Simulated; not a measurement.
`[NH2][SnH]([OH])[Cl]` + `CCOC(F)F` → `[NH2][SnH]([F])[Cl]` + `CCOC(O)F`  (formal exchange of groups at the Sn–O bond)

Gas-phase electronic energies from the program, PBE0-D4/def2-TZVP geometries. CCSD(T)/CBS adds triple-zeta CCSD(T) − MP2 to the extrapolated MP2 energy (def2 sets, frozen cores). Elements past krypton have def2 core potentials. For Sn outer-core shells are correlated without core-valence functions, which leaves a few kJ/mol of doubt a bond. Each species was taken in one conformer, which may not be the lowest.

`[NH2][SnH]([OH])[Cl]`:

```xyz
8

N    -0.272   -0.720   -1.393
Sn   -0.002    0.560    0.115
O     1.627   -0.070    0.977
Cl   -1.634    0.415    1.791
H    -1.129   -0.591   -1.914
H    -0.208   -1.689   -1.108
H     0.069    2.174   -0.402
H     1.550   -0.079    1.934
```

`CCOC(F)F`:

```xyz
12

C     0.044   -1.567    0.888
C    -0.454   -0.354    0.150
O     0.677    0.413   -0.256
C     0.369    1.599   -0.816
F     1.508    2.284   -0.968
F    -0.172    1.434   -2.054
H     0.684   -2.172    0.243
H    -0.801   -2.179    1.209
H     0.618   -1.276    1.769
H    -1.096    0.263    0.793
H    -1.035   -0.640   -0.733
H    -0.342    2.194   -0.226
```

`[NH2][SnH]([F])[Cl]`:

```xyz
7

N    -0.285   -0.862    0.979
Sn   -0.145    0.393   -0.567
F     1.474    0.053   -1.543
Cl    0.119    2.496    0.339
H     0.308   -0.587    1.752
H    -0.076   -1.824    0.745
H    -1.395    0.330   -1.704
```

`CCOC(O)F`:

Z-matrix (Å, degrees):
```
C
C 1 1.513
H 1 1.090 2 111.6
H 1 1.093 2 109.6 3 120.1
H 1 1.092 2 110.4 3 -120.9
O 2 1.422 1 113.6 3 65.2
H 2 1.092 1 110.4 3 -177.3
H 2 1.098 1 110.7 3 -58.3
C 6 1.371 2 115.5 1 -84.3
O 9 1.370 6 114.1 2 82.1
F 9 1.364 6 105.2 2 -157.7
H 9 1.096 6 112.4 2 -39.9
H 10 0.965 9 107.6 6 49.5
```

```csv
species,CCSD(T)/CBS(def2) energy (Eh)
`[NH2][SnH]([OH])[Cl]`,-806.16228
`CCOC(F)F`,-392.52276
`[NH2][SnH]([F])[Cl]`,-830.19021
`CCOC(O)F`,-368.50563
```

(1) Work out ΔE.

Largest T1 diagnostic among the species: 0.013.

## Answers

(1) ΔE = (-830.19021) + (-368.50563) − (-806.16228) − (-392.52276) = -0.01080 Eh = -0.29 eV.

Wall times of runs on species here (7 to 13 atoms): PBE0-D4/def2-TZVP relaxation (4 runs), 6 to 83 s each on 2 to 4 threads, plus one NVIDIA H100 GPU for one of the runs; PBE0-D4/def2-TZVP vibrational analysis (3 runs), 1.9 to 3.2 min each on 2 to 4 threads. The processor was AMD EPYC 7R13 (where recorded). Some hosts and some GPUs were shared, and the program was a development build.
